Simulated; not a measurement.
Start from `[CH3][Ti]([Cl])([Cl])[Cl]` and change one atom or group to get `[Cl][Ti]([Cl])([Cl])[I]`.

PBE0-D4/def2-TZVP geometries, multiplicity 1.

Elements past krypton have def2 core potentials. Scalar relativity is left out up to krypton. Spin–orbit coupling is left out; it splits and shifts lone-pair levels of the heavy atoms by tenths of an eV.

```csv
property,`[CH3][Ti]([Cl])([Cl])[Cl]`
HOMO energy (ωB97M-V/def2-TZVPP) / eV,-11.35
HOMO energy (PBE/def2-TZVPP) / eV,-7.40
HOMO–LUMO gap (B3LYP/def2-TZVPP) / eV,5.32
HOMO–LUMO gap (ωB97M-V/def2-TZVPP) / eV,10.47
size of the dipole moment (B3LYP/def2-TZVPP) / D,1.53
LUMO energy (PBE/def2-TZVPP) / eV,-4.09
```

(1) Give the same properties after the change, and the shifts. (Estimate.)

## Answers

(1) The calculation gave: 
| property | `[Cl][Ti]([Cl])([Cl])[I]` | shift |
| --- | --- | --- |
| HOMO energy (ωB97M-V/def2-TZVPP) / eV | -10.41 | 0.94 |
| HOMO energy (PBE/def2-TZVPP) / eV | -7.26 | 0.14 |
| HOMO–LUMO gap (B3LYP/def2-TZVPP) / eV | 4.23 | -1.09 |
| HOMO–LUMO gap (ωB97M-V/def2-TZVPP) / eV | 8.76 | -1.71 |
| size of the dipole moment (B3LYP/def2-TZVPP) / D | 0.52 | -1.01 |
| LUMO energy (PBE/def2-TZVPP) / eV | -4.48 | -0.39 |

With PBE0 the HOMO rises by 0.56 eV and the LUMO falls by 0.61 eV, so the gap narrows by about 1.17 eV. PBE moves the HOMO by 0.14 eV and ωB97M-V by 0.94 eV. The zero-point energy changes by -88.5 kJ/mol with -9 modes. Dipoles are sizes alone; their direction can turn.

B3LYP here is the variant with VWN-RPA as its local correlation; programs differ in this.

Wall-clock times of runs on species here (5 to 8 atoms): PBE0-D4/def2-TZVPP single point (2 runs), 4.3 to 6 s each; B97M-V/def2-TZVPP single point (2 runs), 8.5 to 13 s each; wB97M-V/def2-TZVPP single point (2 runs), 14 to 20 s each; PBE0-D4/def2-TZVP relaxation (2 runs), 19 to 30 s each; PBE0-D4/def2-TZVP vibrational analysis (2 runs), 2.2 to 2.3 min each. They ran on 4 threads of AMD EPYC 7R43 or Arm Neoverse V1. The hosts were shared, so the times are rough. The program was a development build.
